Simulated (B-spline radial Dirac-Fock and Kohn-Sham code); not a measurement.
How the binding energies of Pu⁸⁸⁺ add up

System: Pu⁸⁸⁺ in the configuration 1s2 2s2 2p2; nuclear rms radius 5.8948 fm (A = 244).

The computed values come from an atomic code on a B-spline grid: ΔSCF Dirac-Fock with Breit, self-energy and vacuum polarisation, finite nucleus, configuration average. Correlation and solid-state effects are left out. Energies are counted from the vacuum level.

All terms are in eV, carry their sign (relaxation lowers the binding energy) and add up to the binding energy; ⟨r⟩ is the mean radius of the orbital in the initial state.

| subshell | −ε (Koopmans) | relaxation | Breit | QED | binding energy | ⟨r⟩ (bohr) |
| --- | --- | --- | --- | --- | --- | --- |
| 1s | 134285.6 | -14.54 | -425.92 | -280.07 | 133565.1 | 0.013 |
| 2s | 33369.6 | -1.39 | -51.11 | -50.39 | 33266.7 | 0.053 |
| 2p | 29918.0 | -1.49 | -49.00 | -7.38 | 29860.2 | 0.052 |

For the deepest level, K (1s), the Breit terms make up -0.319 % of the binding energy, QED -0.210 % and orbital relaxation -0.011 %.

Going to the tabulated ground configuration of the next ion removes an electron from L2,3 (2p), computed at 29860.2 eV. NIST lists 32800 ± 300 eV as the ionisation energy of this species (theoretical), +2939.83 eV from the computed value. Where a p, d or f shell is open in either ion the computed value averages over both j values and all terms, while the table refers to the lowest levels; that difference holds spin-orbit splitting (largest in heavy or highly charged ions), term energies where several electrons share open shells, and correlation, and it can reach 10 % or more.
